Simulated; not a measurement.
Values are calculated unless marked as measured or tabulated.
Question: The mean radii <r> (bohr) of the occupied orbitals of an atom or ion are listed with their occupations. Level of theory: scalar-relativistic Kohn-Sham, PBE, spin-unpolarised, spherical densities, finite nucleus; Fermi nuclear charge, rms radius of each element as measured or else 0.836 A^(1/3) + 0.57 fm (a radial shooting solver on a logarithmic mesh with Libxc functionals).

| orbital | occ. | <r> |
|---|---|---|
| 1s | 2 | 0.01410 |
| 2s | 2 | 0.05924 |
| 2p | 6 | 0.05487 |
| 3s | 2 | 0.1528 |
| 3p | 6 | 0.1565 |
| 3d | 10 | 0.1422 |
| 4s | 2 | 0.3318 |
| 4p | 6 | 0.3565 |
| 4d | 10 | 0.3707 |
| 4f | 14 | 0.3702 |
| 5s | 2 | 0.6976 |
| 5p | 6 | 0.7848 |
| 5d | 10 | 0.9285 |
| 6s | 2 | 1.531 |
| 6p | 6 | 1.862 |
| 7s | 2 | 3.716 |
| 6d | 1 | 2.849 |

Name the element and its charge.

Answer: Z = 90, thorium, charge +1: Th+ in [Rn] 6d1 7s2. The 1s radius gives Z: for a bare nucleus <r> = (2 gamma + 1)/(2Z) with gamma = sqrt(1 - (Z/c)^2), 0.01393 bohr for Z = 90, and screening makes it slightly larger (0.01410 here). The occupations add up to 89, and the charge is Z minus that.

The run behind this took 0.17 s of wall time on one thread (processor not recorded).
